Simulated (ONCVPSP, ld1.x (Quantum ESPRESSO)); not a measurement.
## Pseudopotentials across the periodic table

Generated with ld1.x 7.5 (TM, RRKJ, ultrasoft, PAW), atompaw 4.2 or ONCVPSP 4.0.1. The cutoff is in Ry: for ld1.x and atompaw files where the sum of valence levels is converged to 10 mRy in a Bessel basis, for ONCV files where the hardest occupied wave has 1 mHa per electron of residual kinetic energy. The error is the largest all-electron minus pseudo excitation energy over each file’s own test configurations (ionisations up to +4, promotions, holes and added fractions of an electron), all of which were solved. The labels leave out finer settings (local radius, basis sizes, second energies), which also bear on the numbers. Spin-polarised tests are not counted. The rows are a selection from randomly drawn settings: files with unsolved tests, undetermined cutoffs or missed reference levels are left out.

| element | potential | cutoff (Ry) | largest error (meV) | bound ghosts |
| --- | --- | --- | --- | --- |
| B | TM, LDA (PZ), non-relativistic, rc 1.55/2.10 (sp), local smoothed, core correction yes, reference 2s2 2p1 | 21 | +142 | none |
| O | TM, PBE, scalar-relativistic, rc 0.75/1.70/1.35 (spd), local s, core correction yes, reference 2s2 2p4 | 80 | +1141 | none |
| Ar | ultrasoft, PBE, non-relativistic, rc 1.15/1.10/1.20 (spd), local smoothed, core correction yes, reference 3s2 3p6 | 35 | -5.7 | none |
| Po | RRKJ, revPBE, scalar-relativistic, rc 1.46/1.94/0.98 (spd), local s, core correction no, reference 5d10 6s2 6p3 | 180 | -12 | none |
| Cf | ONCV, PBE, fully relativistic, rc 2.05/2.75/3.30 (spd), local smoothed, core correction no, reference 6s2 6p6 6d1 7s1.5, qcut 6.2/5.8/4.9, projectors 2/2/2 | 27 | +40 | none |

Problem. Fill in the row for Tc: ONCV, PBE, scalar-relativistic, rc 1.40/1.20/2.15 (spd), local smoothed, core correction yes, reference 4s2 4p6 4d5 5s2, qcut 9/7.5/5.8, projectors 2/2/2.

Solution. cutoff 71 Ry, largest error -78 meV, bound ghosts: none.

Problem. Fill in the row for Se: RRKJ, PBE, scalar-relativistic, rc 1.30/1.50 (sp), local smoothed, core correction no, reference 4s1.75 4p4.25.

Solution. cutoff 25 Ry, largest error +268 meV, bound ghosts: none.

Timing: 7 timed runs behind this needed 0.95 to 6.2 s of wall time each (median 2.1 s), on one thread (processor not recorded).
